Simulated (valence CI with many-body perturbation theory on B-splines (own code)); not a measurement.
**Which ion has this spectrum?**

A relativistic CI+MBPT calculation for an atom or ion with 42 electrons gives these levels (cm⁻¹):

```
J  Parity        E     g
4    even        0  1.20
2    even    48475  1.21
0    even   172330      
3    even  1516491  1.29
4    even  1517033  1.18
1    even  1546679  1.18
5    even  1566115  1.12
6    even  1568668  1.09
2    even  1609094  1.01
3    even  1619666  1.07
0    even  1663379      
1    even  1704579  1.30
4    even  1706503  1.05
3    even  1711170  1.05
```

The energies are calculated, and their last digits are not significant.

Q: Which is it?
A. Fl72+
B. Ts75+
C. Og76+
D. Lv74+

A: B. Ts75+, ground level (4d3/2^4 4d5/2^2) J=4.

Run time: the run behind this took 14 min of wall time on one thread of Intel Xeon at 2.3 GHz. The host was shared, so the time is rough.
